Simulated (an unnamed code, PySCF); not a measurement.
Base molecule (SMILES): NB(N)Br. Each molecule is optimised on its own at B3LYP-D3(BJ)/def2-TZVP (unnamed code), one conformer each, not searched for the lowest. Frequencies are from the unnamed code or PySCF. Cores are frozen in the correlated levels unless marked. UHF or UKS for open shells. Spin-orbit coupling is left out. Frozen are the shells of the preceding noble gas and the d and f shells that filled before the atom's block. No relativistic terms. CBS(X,Y): correlation extrapolated as X^-3; Hartree-Fock from the larger set. [CCSD(T)-MP2]/basis is that difference in the basis named. Rows marked 298 K are enthalpies with B3LYP-D3(BJ) harmonic zero-point and thermal terms. Anions need diffuse functions, of which def2-TZVPD holds fewer than the aug- sets.

Levels, all with the unnamed code: PBE/def2-TZVPD, and a column headed coupled cluster (CCSD(T) or an MP2 limit with a CCSD(T) correction), which has limits of its own: B-N bond dissociation enthalpy, 298 K at CCSD(T)/CBS(cc-pV(T+d)Z,cc-pV(Q+d)Z); deprotonation enthalpy (H-N bond), 298 K at RI-MP2/CBS(aug-cc-pV(T+d)Z,aug-cc-pV(Q+d)Z)+[CCSD(T)-MP2]/aug-cc-pV(T+d)Z; proton affinity at N, 298 K at RI-MP2/CBS(cc-pV(T+d)Z,cc-pV(Q+d)Z)+[CCSD(T)-MP2]/cc-pV(T+d)Z.

```
property of the base                                                        coupled cluster    PBE
--------------------------------------------------------------------------  ---------------  -----
B-N bond dissociation enthalpy, 298 K (to N[B]Br + [NH2] (NH2)) (kcal/mol)            128.5  123.7
deprotonation enthalpy (H-N bond), 298 K (to [NH-]B(N)Br + H+) (kcal/mol)             367.5  364.5
proton affinity at N, 298 K (to NB([NH3+])Br) (kcal/mol)                              200.6  200.2
```

Question: What happens with Br replaced by Cl, giving NB(N)Cl? Give the coupled-cluster values, and the shifts at both levels.

Answer: B-N bond dissociation enthalpy, 298 K (to N[B]Cl + [NH2] (NH2)) 128.9 kcal/mol (+0.4; PBE +0.3); deprotonation enthalpy (H-N bond), 298 K (to [NH-]B(N)Cl + H+) 371.9 kcal/mol (+4.4; PBE +4.5); proton affinity at N, 298 K (to NB([NH3+])Cl) 201.0 kcal/mol (+0.4; PBE +0.2).

Question: What happens with Br replaced by F, giving NB(N)F? Give the coupled-cluster values, and the shifts at both levels.

Answer: B-N bond dissociation enthalpy, 298 K (to N[B]F + [NH2] (NH2)) 130.4 kcal/mol (+1.9; PBE +1.5); deprotonation enthalpy (H-N bond), 298 K (to [NH-]B(N)F + H+) 381.1 kcal/mol (+13.6; PBE +13.6); proton affinity at N, 298 K (to NB([NH3+])F) 201.1 kcal/mol (+0.5; PBE +0.2).
